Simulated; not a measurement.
Consider the ligand exchange at the Al–C bond: `C[CH](C)[AlH][NH2]` + HBr → `[NH2][AlH][Br]` + `CCC`.

Program: an electronic-structure code. Geometries: PBE0-D4/def2-TZVP. ΔE: electronic, gas phase. CCSD(T)/CBS is the MP2 limit (def2-TZVPP, def2-QZVPP) plus CCSD(T) − MP2 in def2-TZVPP, frozen cores. DFT in def2-TZVPP. For Br outer-core shells are correlated without core-valence functions, which leaves a few kJ/mol of doubt a bond. Scalar relativity is left out up to krypton. Each species was taken in one conformer, which may not be the lowest.

Q: Is it downhill or uphill in electronic energy at CCSD(T)/CBS, and by how much? (Best estimate.)

A: Computed: Downhill: ΔE = -194.5 kJ/mol.

Q: What do these levels give: PBE-D4, r2SCAN-D4, BLYP, CAM-B3LYP, RPA@PBE/def2-TZVPP, MP2/def2-SVP, CCSD(T)/def2-SVP, MP2/def2-TZVPP, HF/def2-QZVPP, SCS-MP2/def2-QZVPP, MP2/CBS(def2), CCSD/CBS(def2)? (Best estimate.)

A: the program gave: PBE-D4 -183.1, r2SCAN-D4 -195.8, BLYP -192.3, CAM-B3LYP -197.2, RPA@PBE/def2-TZVPP -183.9, MP2/def2-SVP -196.3, CCSD(T)/def2-SVP -190.7, MP2/def2-TZVPP -195.7, HF/def2-QZVPP -221.1, SCS-MP2/def2-QZVPP -198.3, MP2/CBS(def2) -198.8, CCSD/CBS(def2) -198.4 kJ/mol.

Largest T1 diagnostic among the species: 0.010.

From PBE to PBE0 (25 % exact exchange), in def2-TZVPP and without D4, ΔE moves by −8.0 kJ/mol. The D4 term adds +7.3 kJ/mol with B3LYP and +4.4 kJ/mol with PBE0; it sums over pairs of atoms, weighted by their polarisabilities, and B3LYP, whose exchange is more repulsive, gets the larger term.

B3LYP here is the variant with VWN-RPA as its local correlation; programs differ in this.

Wall-clock times of runs on species here (2 to 15 atoms): PBE-D4/def2-TZVPP single point (4 runs), 0.55 to 7 s each on 2 threads, plus one NVIDIA H100 GPU for one of the runs; PBE0-D4/def2-TZVP vibrational analysis (4 runs), 3.5 s to 3.3 min each on 2 threads, plus one NVIDIA H100 GPU for one of the runs. The processor was AMD EPYC 7R13 (where recorded). Some hosts and some GPUs were shared with other jobs. The program was a development build.
